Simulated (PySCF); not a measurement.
## CH3F3GeS3

The system: CH3F3GeS3, a molecule; neutral, singlet. The structure, one conformer, was relaxed in the gas phase by PBE0-D3(BJ)/def2-SVP. No frequency run checks that it is a minimum.

SMILES: F[C](F)(F)[Ge]([SH])([SH])[SH]

Coordinates in Å:
```
S1      2.203    0.401   -1.165
Ge2     0.427    0.297    0.140
S3     -0.123    2.330    0.816
S4      0.828   -1.134    1.781
C5     -1.174   -0.372   -0.866
F6     -0.873   -1.456   -1.583
F7     -2.155   -0.706   -0.017
F8     -1.653    0.553   -1.698
H9      2.285   -0.942   -1.300
H10     0.755    2.283    1.843
H11    -0.488   -1.282    2.061
```

Shieldings: GIAO PBE0/pcSseg-1. Shifts are against computed references at the same level: C TMS (σ 184.4 ppm), H TMS (σ 31.27 ppm). Core levels by delta-SCF with SCAN, pcX-2 on the ionised atom and pcseg-1 elsewhere, spin-free X2C (2p3/2 is the spin-free 2p value less a third of a first-order spin-orbit splitting); from the vacuum level, for chosen atoms.

Task: Give the NMR and core-level values of the distinct atoms.

Result: 
```json
{"atoms": "S1", "bonded to": "1 Ge + 1 H", "σ (ppm)": "668.0", "δ (ppm)": "-", "core level (eV)": "2p3/2 169.71"}
{"atoms": "Ge2", "bonded to": "1 C + 3 S", "σ (ppm)": "1210.3", "δ (ppm)": "-", "core level (eV)": "-"}
{"atoms": "S3", "bonded to": "1 Ge + 1 H", "σ (ppm)": "645.5", "δ (ppm)": "-", "core level (eV)": "2p3/2 169.69"}
{"atoms": "S4", "bonded to": "1 Ge + 1 H", "σ (ppm)": "650.5", "δ (ppm)": "-", "core level (eV)": "2p3/2 169.70"}
{"atoms": "C5", "bonded to": "3 F + 1 Ge", "σ (ppm)": "51.9", "δ (ppm)": "132.5", "core level (eV)": "1s 297.55"}
{"atoms": "F6", "bonded to": "1 C", "σ (ppm)": "252.7", "δ (ppm)": "-", "core level (eV)": "1s 694.02"}
{"atoms": "F7", "bonded to": "1 C", "σ (ppm)": "254.3", "δ (ppm)": "-", "core level (eV)": "-"}
{"atoms": "F8", "bonded to": "1 C", "σ (ppm)": "253.6", "δ (ppm)": "-", "core level (eV)": "-"}
{"atoms": "H9", "bonded to": "1 S", "σ (ppm)": "29.82", "δ (ppm)": "1.45", "core level (eV)": "-"}
{"atoms": "H10", "bonded to": "1 S", "σ (ppm)": "30.23", "δ (ppm)": "1.04", "core level (eV)": "-"}
{"atoms": "H11", "bonded to": "1 S", "σ (ppm)": "29.52", "δ (ppm)": "1.75", "core level (eV)": "-"}
```

Values are those of this one static structure; atoms that internal rotation interchanges would show their mean in an NMR spectrum.

Task: By CAM-B3LYP/def2-SVPD (TDDFT singlets, Tamm-Dancoff triplets, ionisation by delta-SCF), where does absorption start, and what does vertical ionisation take?

Result: The lowest singlet lies at 5.41 eV (f 0.020), the strongest of the first 6 at 5.63 eV (f 0.030), the lowest triplet at 4.94 eV; vertical ionisation takes 9.99 eV.

Shieldings and excitations lack spin-orbit coupling, which matters at and next to atoms heavier than Zn.

Time and hardware: 3 timed runs behind this (inputs of 11 atoms) needed 42 s to 8.2 min of wall time each, on one thread of Arm Neoverse V1. Among them: PBE0/pcSseg-1 NMR shielding, 42 s; TDDFT CAM-B3LYP/def2-SVPD, 8.2 min. The times give a sense of scale, and aren't a controlled comparison. The hosts were shared with other jobs, which can slow a run.
